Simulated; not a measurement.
Values are calculated unless marked as measured or tabulated.
Species: Ac II. Configuration: [Rn] 7s2 (the NIST ground configuration).

Code: a radial shooting solver on a logarithmic mesh with Libxc functionals. Model: Dirac Kohn-Sham, LDA (Slater exchange, Perdew-Wang correlation), spin-unpolarised, spherical densities, point nucleus; speed of light set to 411.108 atomic units (3 times the physical value, a model run).

Energy parts (eV):
total: -650376.48
kinetic: 660464.68
electron-nucleus: -1552288.79
Hartree: 252479.29
exchange-correlation: -11031.66

Orbitals (lengths in bohr, moments of r in powers of bohr; <r^-3> diverges for s and p1/2; r(max) is where P^2 peaks):
| orbital | occ. | eigenvalue (eV) | r(max) | <r^4> | <r^-3> | <1/r> |
|---|---|---|---|---|---|---|
| 1s1/2 | 2 | -94857.41 | 0.01102 | 3.590e-07 | - | 90.53 |
| 2s1/2 | 2 | -16441.70 | 0.06012 | 0.00005580 | - | 21.55 |
| 2p1/2 | 2 | -15886.74 | 0.04625 | 0.00003442 | - | 21.59 |
| 2p3/2 | 4 | -15612.48 | 0.04709 | 0.00003629 | 25920 | 21.08 |
| 3s1/2 | 2 | -4094.786 | 0.1635 | 0.001833 | - | 8.399 |
| 3p1/2 | 2 | -3826.263 | 0.1531 | 0.001592 | - | 8.360 |
| 3p3/2 | 4 | -3764.710 | 0.1548 | 0.001655 | 5872 | 8.225 |
| 3d3/2 | 4 | -3268.233 | 0.1206 | 0.001064 | 1062 | 8.169 |
| 3d5/2 | 6 | -3251.666 | 0.1211 | 0.001079 | 1035 | 8.129 |
| 4s1/2 | 2 | -1011.695 | 0.3589 | 0.03681 | - | 3.756 |
| 4p1/2 | 2 | -889.7706 | 0.3559 | 0.03818 | - | 3.676 |
| 4p3/2 | 4 | -874.2041 | 0.3591 | 0.03957 | 1488 | 3.627 |
| 4d3/2 | 4 | -650.0140 | 0.3473 | 0.04225 | 245.8 | 3.469 |
| 4d5/2 | 6 | -646.2261 | 0.3483 | 0.04276 | 238.9 | 3.455 |
| 4f5/2 | 6 | -338.7696 | 0.2981 | 0.04759 | 59.41 | 3.197 |
| 4f7/2 | 8 | -337.7255 | 0.2986 | 0.04788 | 59.01 | 3.192 |
| 5s1/2 | 2 | -221.8683 | 0.7489 | 0.6947 | - | 1.708 |
| 5p1/2 | 2 | -176.1369 | 0.7753 | 0.8623 | - | 1.614 |
| 5p3/2 | 4 | -172.6019 | 0.7823 | 0.8952 | 338.2 | 1.595 |
| 5d3/2 | 4 | -94.9233 | 0.8533 | 1.596 | 45.02 | 1.384 |
| 5d5/2 | 6 | -94.2349 | 0.8559 | 1.617 | 43.70 | 1.379 |
| 6s1/2 | 2 | -40.6097 | 1.619 | 17.31 | - | 0.7319 |
| 6p1/2 | 2 | -27.8986 | 1.781 | 28.75 | - | 0.6472 |
| 6p3/2 | 4 | -27.3140 | 1.799 | 30.03 | 55.84 | 0.6396 |
| 7s1/2 | 2 | -8.6984 | 3.857 | 568.6 | - | 0.2947 |

The highest occupied level is 7s1/2 at -8.698 eV. The density falls to 0.001 e/bohr^3 at r = 5.35 bohr.

The run behind this took 0.24 s of wall time on one thread (processor not recorded).
